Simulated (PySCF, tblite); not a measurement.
The geometries are computed with GFN2-xTB (gas phase). One conformer each, none proved a minimum here. Atom numbers follow the mapped SMILES.

**Question.** Rank these C–Si bonds from shortest to longest.
A. C2–Si6 in `[CH3:1][C:2]([CH3:3])([CH:4]=[O:5])[SiH2:6][SiH2:7][SH:8]` with C1–C2–C4–O5 174°, C1–C2–Si6–Si7 -165°, C2–Si6–Si7–S8 -164°, Si6–Si7–S8–H 61°
B. C8–Si9 in `[CH3:1][P@@:2]1(=[O:3])[CH2:4][C@H:5]([SiH3:6])[CH2:7][C@H:8]1[SiH3:9]` with C1–P2–C4–C5 126°, P2–C4–C5–Si6 83°, C4–C5–C7–C8 52°, C5–C7–C8–Si9 -166°
C. C5–Si6 in `[CH3:1][C@@H:2]([F:3])[C:4]1=[CH:5][SiH2:6][CH2:7][CH:8]=[CH:9][CH2:10]1` with C1–C2–C4–C5 -102°, C4–C5–Si6–C7 -8°, C5–Si6–C7–C8 -44°, Si6–C7–C8–C9 67°, C8–C9–C10–C4 -81°

**Answer.** C (1.877 Å), B (1.894 Å), A (1.947 Å).

- 1.877 Å: drawn single, alkene CH carbon to SiH2 silicon, in a 7-membered ring
- 1.894 Å: drawn single, sp3 carbon bound to silicon to SiH3 silicon
- 1.947 Å: drawn single, sp3 carbon bound to silicon to SiH2 silicon

**Question.** Order the C–O distances, shortest first.
A. C10–O11 in `[CH2:1]=[CH:2][C@@:3]1([C:4]([F:5])([F:6])[F:7])[CH2:8][C@H:9]1[C:10](=[O:11])[F:12]` with C1–C2–C3–C4 6°, C8–C9–C10–O11 25°
B. C4–O5 in `[cH:1]1[cH:2][cH:3][c:4]2[o:5][cH:6][n:7][c:8]2[cH:9]1`
C. C4–O5 in `[CH3:1][C:2]([CH3:3])([CH:4]=[O:5])[SiH2:6][SiH2:7][SH:8]` with C1–C2–C4–O5 174°, C1–C2–Si6–Si7 -165°, C2–Si6–Si7–S8 -164°, Si6–Si7–S8–H 61°

**Answer.** A (1.182 Å), C (1.215 Å), B (1.359 Å).

- 1.182 Å: drawn double, acyl halide carbon to carbonyl oxygen
- 1.215 Å: drawn double, aldehyde carbon to aldehyde oxygen
- 1.359 Å: aromatic, ring-fusion aromatic carbon to furan-type oxygen, in a 5-membered ring

**Question.** Order the C–C distances, shortest first.
A. C7–C8 in `[CH3:1][C@@H:2]([F:3])[C:4]1=[CH:5][SiH2:6][CH2:7][CH:8]=[CH:9][CH2:10]1` with C1–C2–C4–C5 -102°, C4–C5–Si6–C7 -8°, C5–Si6–C7–C8 -44°, Si6–C7–C8–C9 67°, C8–C9–C10–C4 -81°
B. C3–C4 in `[cH:1]1[cH:2][cH:3][c:4]2[o:5][cH:6][n:7][c:8]2[cH:9]1`
C. C1–C2 in `[CH2:1]=[CH:2][C@@:3]1([C:4]([F:5])([F:6])[F:7])[CH2:8][C@H:9]1[C:10](=[O:11])[F:12]` with C1–C2–C3–C4 6°, C8–C9–C10–O11 25°
D. C1–C2 in `[cH:1]1[cH:2][cH:3][n:4]2[cH:5][cH:6][n:7][c:8]2[cH:9]1`
E. C7–C8 in `[CH3:1][P@@:2]1(=[O:3])[CH2:4][C@H:5]([SiH3:6])[CH2:7][C@H:8]1[SiH3:9]` with C1–P2–C4–C5 126°, P2–C4–C5–Si6 83°, C4–C5–C7–C8 52°, C5–C7–C8–Si9 -166°
F. C2–C4 in `[CH3:1][C:2]([CH3:3])([CH:4]=[O:5])[SiH2:6][SiH2:7][SH:8]` with C1–C2–C4–O5 174°, C1–C2–Si6–Si7 -165°, C2–Si6–Si7–S8 -164°, Si6–Si7–S8–H 61°

**Answer.** C (1.322 Å), B (1.383 Å), D (1.412 Å), F (1.471 Å), A (1.489 Å), E (1.522 Å).

- 1.322 Å: drawn double, terminal =CH2 carbon to alkene CH carbon
- 1.383 Å: aromatic, aromatic CH carbon to ring-fusion aromatic carbon, in a 6-membered ring
- 1.412 Å: aromatic, both ends aromatic CH carbon, in a 6-membered ring
- 1.471 Å: drawn single, sp3 carbon bound to silicon to aldehyde carbon
- 1.489 Å: drawn single, sp3 carbon bound to silicon to alkene CH carbon, in a 7-membered ring
- 1.522 Å: drawn single, ring CH2 carbon to sp3 carbon bound to silicon, in a 5-membered ring

**Question.** Order these C–C–C angles, narrowest first.
A. C1–C2–C3 in `[CH3:1][C:2]([CH3:3])([CH:4]=[O:5])[SiH2:6][SiH2:7][SH:8]` with C1–C2–C4–O5 174°, C1–C2–Si6–Si7 -165°, C2–Si6–Si7–S8 -164°, Si6–Si7–S8–H 61°
B. C1–C9–C8 in `[cH:1]1[cH:2][cH:3][n:4]2[cH:5][cH:6][n:7][c:8]2[cH:9]1`
C. C8–C3–C9 in `[CH2:1]=[CH:2][C@@:3]1([C:4]([F:5])([F:6])[F:7])[CH2:8][C@H:9]1[C:10](=[O:11])[F:12]` with C1–C2–C3–C4 6°, C8–C9–C10–O11 25°
D. C4–C5–C7 in `[CH3:1][P@@:2]1(=[O:3])[CH2:4][C@H:5]([SiH3:6])[CH2:7][C@H:8]1[SiH3:9]` with C1–P2–C4–C5 126°, P2–C4–C5–Si6 83°, C4–C5–C7–C8 52°, C5–C7–C8–Si9 -166°
E. C2–C4–C10 in `[CH3:1][C@@H:2]([F:3])[C:4]1=[CH:5][SiH2:6][CH2:7][CH:8]=[CH:9][CH2:10]1` with C1–C2–C4–C5 -102°, C4–C5–Si6–C7 -8°, C5–Si6–C7–C8 -44°, Si6–C7–C8–C9 67°, C8–C9–C10–C4 -81°
F. C2–C3–C4 in `[cH:1]1[cH:2][cH:3][c:4]2[o:5][cH:6][n:7][c:8]2[cH:9]1`

**Answer.** C (59.5°), D (106.1°), A (110.6°), E (114.2°), F (116.3°), B (119.1°).

Cost: 5 of the runs behind this (inputs of 14 to 23 atoms) took 2.1 to 47 s of wall time each (median 21 s), on one thread of AMD EPYC or Intel Xeon at 2.5 GHz (where recorded). Some hosts were shared, so the times are rough.
